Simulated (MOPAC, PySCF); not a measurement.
[Cu(CNH)(CH3)], neutral singlet in the gas phase. 

Cartesian coordinates (Å):
```xyz
8

Cu    -0.0676    -0.1496     0.0475
N     -1.2608    -2.7793     0.8816
C     -0.7924    -1.7467     0.5536
H     -1.6610    -3.6606     1.1610
C      0.6994     1.5397    -0.4868
H      1.8072     1.4982    -0.5161
H      0.4231     2.3564     0.2106
H      0.3588     1.8456    -1.4968
```
Charge 0, multiplicity 1.

All levels are single points at this geometry (TPSS-D3(BJ)/def2-SVP); Pople sets use spherical d functions. Orbital energies aren't observables, and empty levels follow the basis.

```csv
level,HOMO (eV),LUMO (eV),gap (eV),dipole (D),"vertical IE, Delta-SCF (eV)"
TPSSh-D3(BJ)/def2-TZVP in PySCF,-5.36,-1.65,3.72,6.42,–
B3LYP/6-31G* (LANL2DZ on Cu) in PySCF,-5.51,-1.33,4.18,6.86,7.94
BP86/6-31G* (LANL2DZ on Cu) in PySCF,-4.84,-2.10,2.74,6.34,–
M06-2X/6-31G* (LANL2DZ on Cu) in PySCF,-6.51,-0.23,6.27,7.61,–
PBE/6-31G* (LANL2DZ on Cu) in PySCF,-4.72,-2.00,2.72,6.31,7.98
HF/3-21G in PySCF,-7.43,-0.01,7.42,7.62,–
HF/6-31G* (LANL2DZ on Cu) in PySCF,-7.93,1.62,9.55,8.25,6.36
HF/STO-3G in PySCF,-5.04,5.28,10.32,3.17,–
PM6 in MOPAC,-7.77,1.29,9.06,6.03,–
```
